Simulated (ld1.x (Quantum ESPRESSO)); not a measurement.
# Building the TM potential for Dy (Z = 66) (PBEsol, scalar-relativistic).

* Element: dysprosium
* Generator: ld1.x (Quantum ESPRESSO) 7.5
* Type: norm-conserving Troullier–Martins (Kleinman–Bylander form)
* Functional: PBEsol
* Relativity: scalar-relativistic
* Frozen core: [Kr] 4d10
* Valence charge: 20
* Reference configuration: 4f10 5s2 5p6 5d0 6s1 6p1
* Partial waves: 5s (bound): rc 1.70 bohr; 5d (bound, empty): rc 2.35 bohr; 4f (bound): rc 1.40 bohr; 5p (bound): rc 2.35 bohr
* Local potential: the p channel
* Core correction: Bessel-smoothed model core inside 1.40 bohr

Occupied shells without a wave of their own: 6p, 6s. They enter only through the test configuration that unscreens the potential, and ld1.x also counts them in the model core charge.

All-electron outer shells of the reference configuration (PBEsol, scalar-relativistic, ld1.x):

```tsv
shell	level (eV)	outermost node (bohr)	outermost maximum (bohr)
4p	-292.71	0.28	0.51
4d	-154.32	0.26	0.53
5s	-50.45	0.63	1.16
5p	-26.85	0.67	1.33
4f	-4.59	–	0.54
6s	-4.56	1.57	3.40
5d	-2.22	0.76	2.03
6p	-1.79	1.91	4.70
```

Task: Does this generation succeed?

Result: No. ld1.x (Quantum ESPRESSO) 7.5 stopped with "run_pseudo: Errors in PS-KS equation": the pseudo-atom solver did not find the valence states with the expected number of nodes, which is the usual sign of a ghost state. Before that it printed "Warning: n=4, l=3 expected 0 nodes, found 1".

Cost: the calculation behind this lasted 1.7 s of wall time on one thread (processor not recorded).
